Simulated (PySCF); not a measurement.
# At²⁺: ionisation energy

At²⁺ [Xe] 4f14 5d10 6s2 6p3 (4S) → At³⁺ [Xe] 4f14 5d10 6s2 6p2 (3P), as a difference of total energies. Calculation: PySCF 2.14, in x2c-TZVPPall (11s7p6d3f, 83 functions); the spin-free X2C one-electron Hamiltonian (Gaussian nucleus). Correlated levels: valence: [Xe] 4f14 5d10 frozen. The calculations carry no spin-orbit coupling.

| method | ionisation energy (eV) | difference from reference (eV) |
| --- | --- | --- |
| UHF | 28.268 | +1.688 |
| MP2 (valence) | 28.621 | +2.041 |
| SCS-MP2 (valence) | 28.512 | +1.932 |
| CCSD (valence) | 28.631 | +2.051 |
| CCSD(T) (valence) | 28.647 | +2.067 |

Reference: 26.58 ± 0.05 eV (semi-empirical (NIST evaluation); NIST Atomic Spectra Database, ionization energies).

Spin-orbit coupling is strong in these open shells (close to jj coupling). The scalar numbers leave it out and a first-order estimate fails, so it can dominate the gap to the real levels.

Errors of the correlated levels include the incompleteness of this basis and the frozen core.
